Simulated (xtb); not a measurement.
xtb input (GFN-FF). The force field does not treat spin, so despite `--uhf 4` the run describes ordinary ground-state N2, not the quintet:

```bash
xtb mol.xyz --gfnff --opt tight --chrg 0 --uhf 4
```
mol.xyz:
```
2

N     -0.00000000    -0.00000000    -0.79798120
N      0.00000000     0.00000000     0.79798120
```

Output:

```
           -------------------------------------------------
          |                Calculation Setup                |
           -------------------------------------------------

          ==================== Thresholds ====================
          CN  :   150.00000
          rep :   500.00000
          disp:  2500.00000
          HB1 :   250.00000
          HB2 :   450.00000

          Pauling EN used:
          Z : 7  EN :  3.04
          electric field strengths (au): 0.000

           -------------------------------------------------
          |           Force Field Initialization            |
           -------------------------------------------------

          distances ...
          ----------------------------------------
          generating topology and atomic info file ...
          pair mat ...
          computing topology distances matrix with Floyd-Warshall algo ...
          making topology EEQ charges ...
          #fragments for EEQ constrain: 1
          ----------------------------------------
          generating topology and atomic info file ...
          pair mat ...
          computing topology distances matrix with Floyd-Warshall algo ...
          making topology EEQ charges ...
          #fragments for EEQ constrain: 1
          rings ...
          # BATM   0
          # H in HB   0
          doing iterative Hueckel for 1 subsystem(s) ...

  atom   neighbors  erfCN metchar sp-hybrid imet pi  qest     coordinates
    1  N       1    0.93   0.00         1    0    1   0.000   -0.000000   -0.000000   -1.507966
    2  N       1    0.93   0.00         1    0    1   0.000    0.000000    0.000000    1.507966

          #atoms :   2
          #bonds :   1
          #angl  :   0
          #tors  :   0
          #nmol  :   1
          #optfrag :   1
           -------------------------------------------------
          |                   G F N - F F                   |
          |          A general generic force-field          |
          |                  Version 1.0.3                  |
           -------------------------------------------------
          Number of HB bonds (bound hydrogen)     0
          Number of HB bonds (unbound hydrogen)   0
          Number of XB bonds                      0

 E+G (total)                   0 d,  0 h,  0 min,  0.000 sec
 distance/D3 list               ...        0 min,  0.000 sec (  1.291%)
 non bonded repulsion           ...        0 min,  0.000 sec ( 11.949%)
 dCN                            ...        0 min,  0.000 sec (  1.894%)
[...]

........................................................................
.............................. CYCLE    8 ..............................
........................................................................
     iter. time                 ...        0 min,  0.000 sec
 * total energy  :    -0.4441446 Eh     change       -0.2108992E-08 Eh
   gradient norm :     0.0000575 Eh/α   predicted    -0.2790149E-08 (  32.30%)
   displ. norm   :     0.0000239 α      lambda        0.2399060E-08
   maximum displ.:     0.0000239 α      in ANC's #1, #1, #1, ...

   *** GEOMETRY OPTIMIZATION CONVERGED AFTER 8 ITERATIONS ***

------------------------------------------------------------------------
 total energy gain   :        -0.2219898 Eh     -139.3007 kcal/mol
 total RMSD          :         0.4554138 a0        0.2410 Å
 total power (kW/mol):       -72.8542534 (step)********** (real)
------------------------------------------------------------------------

 ANCopt (total)                0 d,  0 h,  0 min,  0.001 sec
 optimizer setup                ...        0 min,  0.000 sec (  9.638%)
 model hessian                  ...        0 min,  0.000 sec (  2.469%)
 ANC generation                 ...        0 min,  0.000 sec (  6.023%)
 coordinate transformation      ...        0 min,  0.000 sec (  2.742%)
 single point calculation       ...        0 min,  0.000 sec ( 12.052%)
 optimization log               ...        0 min,  0.000 sec ( 10.383%)
 hessian update                 ...        0 min,  0.000 sec (  1.509%)
 rational function              ...        0 min,  0.000 sec ( 15.649%)

================
 final structure:
================
2
 xtb: 6.7.1 (edcfbbe)
N            0.00000000000000        0.00000000000000       -0.55698659539068
N            0.00000000000000        0.00000000000000        0.55698659539068
Note: The following floating-point exceptions are signalling: IEEE_DIVIDE_BY_ZERO IEEE_UNDERFLOW_FLAG IEEE_DENORMAL
normal termination of xtb

 Bond Distances (Angstroems)
 ---------------------------
N1-N2=1.1140         N2-N1=1.1140
 N  N  Rav=1.1140 sigma=0.0000  Rmin=1.1140  Rmax=1.1140     1

 selected bond angles (degree)
 --------------------

 selected dihedral angles (degree)
 ---------------------------------

           -------------------------------------------------
          |                Final Singlepoint                |
           -------------------------------------------------
         :::::::::::::::::::::::::::::::::::::::::::::::::::::
         ::                     SUMMARY                     ::
         :::::::::::::::::::::::::::::::::::::::::::::::::::::
         :: total energy              -0.444144605100 Eh    ::
         :: gradient norm              0.000057543527 Eh/a0 ::
         ::.................................................::
         :: bond energy               -0.471320627990 Eh    ::
         :: angle energy               0.000000000000 Eh    ::
         :: torsion energy             0.000000000000 Eh    ::
         :: repulsion energy           0.027373994111 Eh    ::
         :: electrostat energy         0.000000000000 Eh    ::
         :: dispersion energy         -0.000197971220 Eh    ::
         :: HB energy                  0.000000000000 Eh    ::
         :: XB energy                  0.000000000000 Eh    ::
         :: bonded atm energy          0.000000000000 Eh    ::
         :: external energy            0.000000000000 Eh    ::
         :: add. restraining           0.000000000000 Eh    ::
         :: total charge               0.000000000000 e     ::
         :::::::::::::::::::::::::::::::::::::::::::::::::::::

           -------------------------------------------------
          |                Property Printout                |
           -------------------------------------------------

molecular dipole:
                 x           y           z       tot (Debye)
 q only:        0.000       0.000       0.000       0.000
           -------------------------------------------------
          |                Geometry Summary                 |
           -------------------------------------------------

      molecular mass/u    :       28.0134064
   center of mass at/Å    :        0.0000000       0.0000000       0.0000000
  moments of inertia/u·Å² :        0.0000000E+00   0.8690715E+01   0.8690715E+01
rotational constants/cm⁻¹ :             Infinity   0.1939729E+01   0.1939729E+01

 * 1 selected distances

     #   Z          #   Z                                           value/Å
     0   0          0   0                                         0.0000000 (max)

 * 0 distinct bonds (by element types)

   Z      Z             #   av. dist./Å        max./Å        min./Å

optimized geometry written to: xtbopt.xyz

           -------------------------------------------------
          | TOTAL ENERGY               -0.444144605100 Eh   |
          | GRADIENT NORM               0.000057543527 Eh/α |
           -------------------------------------------------
########################################################################
[WARNING] Runtime exception occurred
-1- gfnff_setup: Could not read topology file.
########################################################################

------------------------------------------------------------------------
------------------------------------------------------------------------
 total:
 SCF:
 ANC optimizer:
```
